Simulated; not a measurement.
Consider the substitution at a C–Si bond: `C=C[SiH2][AlH2]` + `BO` → `BOC=C` + `[AlH2][SiH3]`.

Gas-phase electronic energies from the program, PBE0-D4/def2-TZVP geometries. CCSD(T)/CBS adds triple-zeta CCSD(T) − MP2 to the extrapolated MP2 energy (def2 sets, frozen cores). This one scheme is used for every species. Functionals use def2-TZVPP. HSE06 is defined as in plane-wave codes. Each species was taken in one conformer, which may not be the lowest.

CCSD(T)/CBS gives +60.1 kJ/mol.

Question: Another level gave +53.9 kJ/mol. Which?
A. PBE/def2-TZVPP
B. HSE06-D4/def2-TZVPP
C. SCS-MP2/def2-TZVPP
D. BLYP/def2-TZVPP

Answer: B. HSE06-D4 53.9, PBE 49.3, BLYP 45.3, SCS-MP2/def2-TZVPP 59.3 kJ/mol.

Largest T1 diagnostic among the species: 0.014.

In def2-TZVPP, CCSD(T) changes the Hartree–Fock value by +10.7 kJ/mol (the triples alone add +1.0 kJ/mol) and MP2 changes it by +17.4 kJ/mol. The D4 term adds +4.1 kJ/mol with B3LYP and +2.3 kJ/mol with PBE0; it sums over pairs of atoms, weighted by their polarisabilities, and B3LYP, whose exchange is more repulsive, gets the larger term. At CCSD(T), def2-SVP lies −14.2 kJ/mol from the extrapolated value and def2-TZVPP −3.0 kJ/mol.

B3LYP here is the variant with VWN-RPA as its local correlation; programs differ in this.

CCSD(T)/CBS has its own doubt, a few kJ/mol and more with outer-core shells, so smaller differences from it don't rank the levels.

Wall times of runs on species here (5 to 11 atoms): HSE06-D4/def2-TZVPP single point, 0.86 s on 2 threads; PBE0-D4/def2-TZVP vibrational analysis (4 runs), 13 s to 3.4 min each on 2 to 4 threads. The processor was Arm Neoverse V1 (where recorded). Some hosts were shared, so the times are rough. The program was a development build.
